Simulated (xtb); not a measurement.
The xtb input:
```
$ xtb mol.xyz --gfn 0 --chrg 1 --uhf 3 --json

# file mol.xyz
2

I     -0.00000000    -0.00000000    -0.03003641
H      0.00000000     0.00000000     1.59192986
```

Q: What does this run give for the partial charges in atom order, total energy?

A: 
The partial charges in atom order is I1 0.25, H2 0.75. The total energy comes out as -1.897213 Ha. With `--uhf 3` this is the quartet of HI⁺, an excited state: the ground state is a doublet (`--uhf 1`). GFN0-xTB takes its charges from a classical electronegativity-equilibration model, so they don't depend on the spin state and don't show where the holes sit.
